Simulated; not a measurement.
Reactions of CH$_{6}$N$_{2}$Si (`N=C[SiH2]N`).

Calculated with an electronic-structure code (gas phase, PBE0-D4/def2-TZVP geometries, no zero-point term in ΔE). CCSD(T)/CBS adds triple-zeta CCSD(T) − MP2 to the extrapolated MP2 energy (def2 sets, frozen cores). This one scheme is used for every species. Functionals use def2-TZVPP. Each species was taken in one conformer, which may not be the lowest.

```json
{"reaction": "`N=C[SiH2]N` + H–F → `N=C[SiH2]F` + NH₃", "PBE-D4 (kJ/mol)": "-80", "CCSD/CBS(def2) (kJ/mol)": "-83", "CCSD(T)/CBS(def2) (kJ/mol)": "-82"}
{"reaction": "`N=C[SiH2]N` + H₂ → `N=C[SiH3]` + NH₃", "PBE-D4 (kJ/mol)": "28", "CCSD/CBS(def2) (kJ/mol)": "28", "CCSD(T)/CBS(def2) (kJ/mol)": "31"}
{"reaction": "`N=C[SiH2]N` + H₂O → `N=C[SiH2]O` + NH₃", "PBE-D4 (kJ/mol)": "-49", "CCSD/CBS(def2) (kJ/mol)": "-49", "CCSD(T)/CBS(def2) (kJ/mol)": "-49"}
{"reaction": "`N=C[SiH2]N` + `C[SiH2]N` → `N[SiH2]C[SiH2]N` + `C=N`", "PBE-D4 (kJ/mol)": "-21", "CCSD/CBS(def2) (kJ/mol)": "-21", "CCSD(T)/CBS(def2) (kJ/mol)": "-22"}
{"reaction": "`N=C[SiH2]N` + `N[SiH3]` → `N=C[SiH2][SiH2]N` + NH₃", "PBE-D4 (kJ/mol)": "21", "CCSD/CBS(def2) (kJ/mol)": "44", "CCSD(T)/CBS(def2) (kJ/mol)": "40"}
```

Largest T1 diagnostic: 0.013, for `N=C[SiH2][SiH2]N`.

Wall times of runs on species here: PBE0-D4/def2-TZVP relaxation (13 runs), 0.15 to 45 s each. They ran on 2 to 4 threads of various AMD EPYC and Arm Neoverse processors (where recorded), plus one NVIDIA H100 GPU for one of the runs. Some shared hosts and GPUs; development build.
